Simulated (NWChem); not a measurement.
System: CH$_{3}$NO$_{2}$Si; SMILES O[Si@H]1N=CO1

The following NWChem deck was run.

```
start job
memory heap 200 mb stack 900 mb global 1100 mb
geometry units angstroms noautosym nocenter noautoz
  O     -0.031174    -1.857275    -0.436914
  Si     0.026113    -0.454945     0.403354
  N      1.124667     0.850033    -0.077006
  C      0.032938     1.496503    -0.275287
  O     -1.115060     0.787779    -0.081314
  H      0.128273    -1.831136    -1.385991
  H     -0.092986    -0.812968     1.827799
  H     -0.082410     2.551931    -0.570340
end
basis spherical
  * library def2-svp
end
dft
  xc pbe0
  iterations 150
end
cosmo
  do_cosmo_smd true
  solvent acetntrl
end
task dft energy
```

Geometry: optimised at PBE0/def2-SVP. Solvent: acetonitrile.

Level: PBE0/def2-SVP with SMD (1 M gas to 1 M solution), gas-phase geometry. Reactions with the solvent are ignored.

Task: What results follow from this input? (PBE0/def2-SVP, SMD on the gas-phase geometry.) Quantities: solvation free energy (kcal/mol); cavity-dispersion-structure term (kcal/mol); dipole in solution (D).

Result: 
```
Property                                     Result
-------------------------------------------  ------
solvation free energy (kcal/mol)               -6.9
cavity-dispersion-structure term (kcal/mol)     0.8
dipole in solution (D)                         1.40
```
